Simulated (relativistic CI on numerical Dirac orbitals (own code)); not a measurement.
**Slater and spin-orbit integrals, Cf XXXII**

Computed by Dirac-Coulomb-Breit CI, KLI orbitals optimised for each configuration, model QED (radiative potential, 1s self-energy scaled to tabulated hydrogen-like ionisation energies), unscaled Slater integrals (own radial code, finite nucleus).

Slater integrals F^k, G^k are unscaled and averaged over j, outside the closed core [Kr] 4d10; ζ comes from projecting the Hamiltonian with its Breit term on Σ l·s of the shell.

- 4f¹⁴5s²5p⁵: ζ(5p) = 556720 cm⁻¹; <r>(5p) = 0.603, <r^2>(5p) = 0.4071 (bohr units).
- 4f¹⁴5s²5p⁴5d: F^2(5p,5p) = 173670, ζ(5p) = 557810, F^2(5p,5d) = 164060, G^1(5p,5d) = 203570, G^3(5p,5d) = 130330, ζ(5d) = 58909 cm⁻¹; <r>(5p) = 0.6027, <r^2>(5p) = 0.4067, <r>(5d) = 0.6534, <r^2>(5d) = 0.4798 (bohr units).
- 4f¹⁴5s5p⁵5d: G^1(5s,5p) = 221550, ζ(5p) = 556160, G^2(5s,5d) = 151140, F^2(5p,5d) = 164110, G^1(5p,5d) = 203640, G^3(5p,5d) = 130370, ζ(5d) = 58867 cm⁻¹; <r>(5s) = 0.5548, <r^2>(5s) = 0.3433, <r>(5p) = 0.6025, <r^2>(5p) = 0.4064, <r>(5d) = 0.6532, <r^2>(5d) = 0.4795 (bohr units).

Averages of the first 10 configurations, taken without configuration mixing, which lowers the lowest level and can move excited configurations by several eV; other configurations of the list can lie among them:

```tsv
Configuration	Parity	States	Average energy above the lowest level (eV)
4f¹⁴5s²5p⁵	odd	6	35.3
4f¹⁴5s5p⁶	even	2	193.2
4f¹⁴5s²5p⁴5d	even	150	204.1
4f¹⁴5s5p⁵5d	odd	120	358.8
4f¹⁴5s²5p⁴5f	odd	210	368.1
4f¹⁴5s²5p⁴5g	even	270	511.5
4f¹⁴5s5p⁵5f	even	168	523.3
4f¹³5s²5p⁶	odd	14	369.3
4f¹⁴5p⁶5d	even	10	521.3
4f¹⁴5s²5p⁴6s	even	30	399.5
```

Cost: the run behind this took 0.88 s of wall time on one thread of Intel Xeon 6975P-C (Granite Rapids). The host was shared, so the time is rough.
